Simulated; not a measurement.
C2H7AlO⁺, that is AlMe2(OH) with one electron fewer. The state is a doublet with charge 1. Geometry PBE-D4/def2-SVP, that of the neutral singlet.

```xyz
11

Al    0.3641   -0.0334    0.0655
C    -0.2552    1.5726   -0.8797
H    -1.3607    1.6678   -0.8943
H     0.0902    1.5618   -1.9365
H     0.1620    2.4964   -0.4253
C    -0.8179   -1.4719    0.6900
H    -0.8380   -1.5073    1.8010
H    -0.4565   -2.4670    0.3535
H    -1.8653   -1.3540    0.3432
O     2.0198   -0.1882    0.3600
H     2.9575   -0.2767    0.5226
```

Estimate the α-spin orbital energies around the gap (eV) with PBE-D4/def2-TZVP, r2SCAN-D4/def2-TZVP, PBE0-D4/def2-TZVP.


| orbital | PBE-D4/def2-TZVP | r2SCAN-D4/def2-TZVP | PBE0-D4/def2-TZVP |
| --- | --- | --- | --- |
| HOMO−5 | -15.07 | -15.47 | -16.73 |
| HOMO−4 | -15.04 | -15.46 | -16.71 |
| HOMO−3 | -14.60 | -15.00 | -16.23 |
| HOMO−2 | -13.87 | -14.23 | -15.42 |
| HOMO−1 | -13.33 | -13.63 | -14.81 |
| HOMO | -12.90 | -13.32 | -14.43 |
| LUMO | -6.27 | -5.84 | -5.41 |
| LUMO+1 | -5.84 | -5.31 | -4.98 |
| LUMO+2 | -4.25 | -3.61 | -3.36 |
| LUMO+3 | -3.42 | -2.60 | -2.65 |
| LUMO+4 | -3.16 | -2.38 | -2.34 |
| LUMO+5 | -2.61 | -1.84 | -1.80 |
| β HOMO | -13.19 | -13.29 | -14.17 |
| β LUMO | -11.99 | -11.95 | -11.36 |

Wall time of the runs with 11 atoms in the input: PBE-D4/def2-TZVP single point, 2.5 s; PBE0-D4/def2-TZVP single point, 4 s; r2SCAN-D4/def2-TZVP single point, 6 s. They ran on 4 threads of Arm Neoverse V1. Launch command: `dft run in.yaml --threads 4 --pin off --events-out ev --progress --plain --max-ram 3916MiB`. Each time covers all that its run computed. The hosts were shared, and the program was a development build.
